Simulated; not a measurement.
```yaml
crystal:
  periodic: [false, false, false]
  atoms:
    - {symbol: Si, position_ang: [0.588449, 2.466280, 0.451691]}
    - {symbol: Si, position_ang: [0.335669, -1.175206, -1.135408]}
    - {symbol: Si, position_ang: [-0.616414, -0.188650, 1.584506]}
    - {symbol: Se, position_ang: [1.529370, 0.086700, 0.526212]}
    - {symbol: Se, position_ang: [-1.666809, -1.406883, -0.115706]}
    - {symbol: Se, position_ang: [-1.326659, 2.034763, 1.626085]}
    - {symbol: Se, position_ang: [1.156395, -1.816994, -2.937370]}
basis:
  gaussian: {orbitals: def2-TZVP, initial_orbitals: start.molden}
total_charge: 1
magnetization: {spin_polarized: true, initial_magnetization: 1}
hamiltonian: {xc: {name: wB97M-V}}
scf: {omitted_lower_state_checks: [starts]}
output: {orbitals: {seedname: orbitals}}
```

The file start.molden holds the orbitals of an earlier run on this structure, at another level or in another basis.

```sh
$ dft run in.yaml --threads 4 --pin off --events-out ev --progress --plain --max-ram 6963MiB
```

Does this run fit into the memory that it is given?

No. It has 303 basis functions, and the program plans for 8 GiB where 7 GiB are given.

The wB97M-V/def2-TZVP single point behind this (7 atoms in its input) lasted 1.6 s of wall time on 4 threads of AMD EPYC 9B45. The host was shared, so the time is rough. The program was a development build.
